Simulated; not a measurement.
Reaction (formal exchange of groups at the Si–Ge bond): `[SiH3][SiH2][GeH2][SiH2][SiH3]` + `OC(O)F` → `OC(O)[SiH2][SiH3]` + `[F][GeH2][SiH2][SiH3]`

Isolated molecules relaxed with PBE0-D4/def2-TZVP; ΔE leaves out vibrations. CCSD(T)/CBS is the MP2 limit (def2-TZVPP, def2-QZVPP) plus CCSD(T) − MP2 in def2-TZVPP, frozen cores. DFT in def2-TZVPP. For Ge outer-core shells are correlated without core-valence functions, which leaves a few kJ/mol of doubt a bond. Scalar relativity is left out up to krypton. One conformer a species, not always the lowest.

(1) Is it downhill or uphill in electronic energy at CCSD(T)/CBS, and by how much? (Best estimate.)

(2) What do these levels give: PBE0, HF/def2-TZVPP, CCSD(T)/def2-TZVPP, MP2/def2-QZVPP, HF/CBS(def2), CCSD/CBS(def2)? (Estimate.)

Largest T1 diagnostic among the species: 0.013.

## Answers

(1) Computed: Downhill: ΔE = -0.11 eV.

(2) Computed: PBE0 -0.02, HF/def2-TZVPP -0.21, CCSD(T)/def2-TZVPP -0.08, MP2/def2-QZVPP -0.16, HF/CBS(def2) -0.26, CCSD/CBS(def2) -0.14 eV.

From PBE to PBE0 (25 % exact exchange), in def2-TZVPP and without D4, ΔE moves by +0.06 eV. The D4 term adds +0.10 eV with B3LYP and +0.06 eV with PBE0; it sums over pairs of atoms, weighted by their polarisabilities, and B3LYP, whose exchange is more repulsive, gets the larger term. In def2-TZVPP, CCSD(T) changes the Hartree–Fock value by +0.13 eV (the triples alone add +0.02 eV) and MP2 changes it by +0.09 eV.

B3LYP here is the variant with VWN-RPA as its local correlation; programs differ in this.

Wall-clock times of runs on species here (7 to 17 atoms): PBE0-D4/def2-TZVPP single point (4 runs), 1.4 to 4.5 s each on 2 to 4 threads, plus one NVIDIA H100 GPU for one of the runs; PBE0-D4/def2-TZVP vibrational analysis, 60 s on 2 threads. They ran on AMD EPYC 9R45 or Arm Neoverse V1 (where recorded). Some hosts and some GPUs were shared with other jobs. The program was a development build.
